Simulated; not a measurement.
The californium ion Cf10+, configuration [Hg] 5f4 6p4 (not the ground configuration). All-electron calculation, scalar-relativistic Kohn-Sham, BLYP, spin-polarised, spherical densities, finite nucleus; open shells are filled with parallel spins first (spin-orbit coupling, left out, can overturn this in heavy ions); Fermi nuclear charge, rms radius 5.84 fm (estimated from 0.836 A^(1/3) + 0.57 fm). Program: a radial shooting solver on a logarithmic mesh with Libxc functionals.

Normalised radial functions P(r) = r R(r), r in bohr:

```
   r/bohr * 5d down, o 6p down, + 5f down (the largest magnitude, 1.18, reaches the edge; | marks zero, & curves that meet)
 0.001395                             &
 0.002148                             &
 0.003309                             &o
 0.005056                             &o
 0.007788                             & o
    0.012                             +* o
  0.01833                             +*  o
  0.02824                             +   *o
  0.04349                             |+ o    *
  0.06646                          o  | +         *
   0.1024                      o      |      +  *
   0.1577                         *   |o          +
    0.241           *                 |         o   +
   0.3712                          &  |+
   0.5717          +     o            |                          *
   0.8736   +                         |        o                *
    1.346              +              |       *               o
    2.073                         +   |*         o
    3.167                             &o
```

5d down: eigenvalue -289.54 eV, 2 radial nodes at r = 0.143, 0.384 bohr, <r> = 0.751 bohr, 90 % of the charge inside 1.08 bohr. 6p down: eigenvalue -159.04 eV, 4 radial nodes at r = 0.0546, 0.155, 0.351, 0.768 bohr, <r> = 1.37 bohr, 90 % of the charge inside 1.91 bohr. 5f down (empty): eigenvalue -157.56 eV, 1 radial node at r = 0.381 bohr, <r> = 0.940 bohr, 90 % of the charge inside 1.41 bohr.

The run behind this took 0.24 s of wall time on one thread (processor not recorded).
